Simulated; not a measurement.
Dispersion coefficients C6 (hartree bohr^6) between ground-configuration atoms and ions, from the Casimir-Polder integral (3/pi) of alpha_A(iw) alpha_B(iw). Calculated with a radial shooting solver on a logarithmic mesh with Libxc functionals: scalar-relativistic Kohn-Sham, LDA (Slater exchange, Perdew-Wang correlation), spin-unpolarised, spherical densities, finite nucleus; Fermi nuclear charge, rms radius of each element as measured or else 0.836 A^(1/3) + 0.57 fm. Response by self-consistent Sternheimer equations with the Hartree and adiabatic LDA kernel, the relativistic mass of each level held fixed and spin-orbit coupling left out. For heavy and open-shell atoms this level of theory can miss by tens of per cent.

C6     Es3+    Rh+     Au    Pd+   Cs2+    La     Ir
Es3+  51.54
Rh+   65.00  90.08
Au    113.6  166.0  316.8
Pd+   60.45  82.62  150.9  75.94
Cs2+  64.42  87.30  157.9  80.40  85.51
La    261.3  434.6  907.3  386.6  391.6  3260
Ir    134.8  202.0  391.2  183.0  190.8  1154  485.7

Static polarisabilities (bohr^3): Es3+ ([Rn] 5f10) 7.280, Rh+ ([Kr] 4d8) 14.29, Au ([Xe] 4f14 5d10 6s1) 34.13, Pd+ ([Kr] 4d9) 12.32, Cs2+ ([Kr] 4d10 5s2 5p5) 11.71, La ([Xe] 5d1 6s2) 184.4, Ir ([Xe] 4f14 5d7 6s2) 44.64. The combination rule 2 Ca Cb / ((alpha_b/alpha_a) Ca + (alpha_a/alpha_b) Cb) gives 180.3 for Pd+-Ir, against 183.0 from the integral.

Timing: 7 timed runs behind this took 0.59 to 4.5 s of wall time each (median 0.87 s), on one thread (processor not recorded).
